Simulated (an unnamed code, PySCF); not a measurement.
System: BH3, charge 0, multiplicity 3. 
Coordinates optimised at B3LYP-D3(BJ)/def2-TZVP (unnamed code):
```xyz
4

B      0.1196     0.2044     0.0574
H     -1.0397    -0.3250     0.1663
H     -0.1876    -0.9329     0.5557
H      0.6295     0.2360    -1.0091
```
Charge 0, spin multiplicity 3.

Total electronic energies in hartree. Frozen core in correlated methods unless marked; unrestricted references for open shells; no spin-orbit coupling. Non-relativistic. CBS(X,Y): correlation extrapolated as X^-3; Hartree-Fock from the larger set. [CCSD(T)-MP2]/basis is that difference in the basis named.

| level | program | energy (Eh) |
|---|---|---|
| HF/cc-pVTZ | unnamed code | -26.26986 |
| HF/def2-QZVPP | unnamed code | -26.27212 |
| RI-HF/cc-pVTZ | unnamed code | -26.26985 |
| PBE/def2-TZVPD | unnamed code | … |
| revPBE/def2-TZVPD | unnamed code | -26.47539 |
| TPSS/def2-TZVPD | PySCF | -26.49543 |
| M06-L/def2-TZVPD | PySCF | -26.47409 |
| B3LYP/def2-TZVPD | unnamed code | -26.48443 |
| PBE0/6-31G* | unnamed code | -26.41840 |
| TPSSh-D4/def2-TZVPD | PySCF + dftd4 | -26.49340 |
| PW6B95-D4/def2-TZVPD | PySCF + dftd4 | -26.51305 |
| PW6B95/def2-TZVPD | PySCF | -26.51247 |
| LC-wPBE-D3(BJ)/def2-TZVPD | unnamed code + dftd3 | -26.46057 |
| wB97X-V/def2-TZVPD | unnamed code | -26.46044 |
| RI-MP2/cc-pVQZ | unnamed code | … |
| RI-MP2/CBS(def2-TZVPP,def2-QZVPP) | unnamed code | -26.3861 |
| SCS-MP2/cc-pVTZ | unnamed code | -26.37752 |
| SCS-MP2/cc-pwCVTZ | unnamed code | … |
| CCSD/aug-cc-pVTZ | unnamed code | -26.39521 |
| CCSD(T)/aug-cc-pVDZ | unnamed code | -26.37467 |
| RI-MP2/CBS(def2-TZVPPD,def2-QZVPPD)+[CCSD(T)-MP2]/def2-SVPD | unnamed code | -26.4100 |
| CCSD(T)/CBS(aug-cc-pVTZ,aug-cc-pVQZ) | unnamed code | -26.4075 |
| CCSD(T)/CBS(cc-pVTZ,cc-pVQZ) | unnamed code | -26.4077 |

What belongs in the gaps?


- PBE/def2-TZVPD, energy (Eh): -26.42678
- RI-MP2/cc-pVQZ, energy (Eh): -26.38166
- SCS-MP2/cc-pwCVTZ, energy (Eh): -26.37896
